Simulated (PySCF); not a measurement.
AlClH2Se2. Atoms are numbered in the order given.

```xyz
6

Al     0.0000     0.0000     0.4074
Cl     0.0000     0.0000     2.5124
Se     0.0000     2.0588    -0.6475
H      0.0000     1.4437    -1.9901
Se     0.0000    -2.0588    -0.6475
H      0.0000    -1.4437    -1.9901
```

Geometry optimised at B3LYP-D3(BJ)/def2-SVP. The structure was generated by enumeration; whether it is a known compound was not checked. One conformer was computed; it need not be the lowest.

Computed with CAM-B3LYP/def2-TZVP in PySCF.

ESP charges are fitted to the potential on shells at 1.4 to 2.0 van der Waals radii. Atomic charges (e):

```json
[
 {"atom": "Al1", "meta-Löwdin": "0.65", "ESP fit": "0.39", "Löwdin": "-0.78", "IAO": "___", "Mulliken": "0.43"},
 {"atom": "Cl2", "meta-Löwdin": "-0.32", "ESP fit": "-0.15", "Löwdin": "0.29", "IAO": "___", "Mulliken": "-0.23"},
 {"atom": "Se3", "meta-Löwdin": "-0.24", "ESP fit": "-0.24", "Löwdin": "0.18", "IAO": "___", "Mulliken": "-0.21"},
 {"atom": "H4", "meta-Löwdin": "0.07", "ESP fit": "0.12", "Löwdin": "0.07", "IAO": "___", "Mulliken": "0.11"},
 {"atom": "Se5", "meta-Löwdin": "-0.24", "ESP fit": "-0.24", "Löwdin": "0.18", "IAO": "___", "Mulliken": "-0.21"},
 {"atom": "H6", "meta-Löwdin": "0.07", "ESP fit": "0.12", "Löwdin": "0.07", "IAO": "___", "Mulliken": "0.11"}
]
```

Problem. What belongs in the gaps? (The exact figures need the calculation; the answer reports its results.)

Solution. 
- Al1, IAO: 0.74
- Cl2, IAO: -0.35
- Se3, IAO: -0.25
- H4, IAO: 0.06
- Se5, IAO: -0.25
- H6, IAO: 0.06
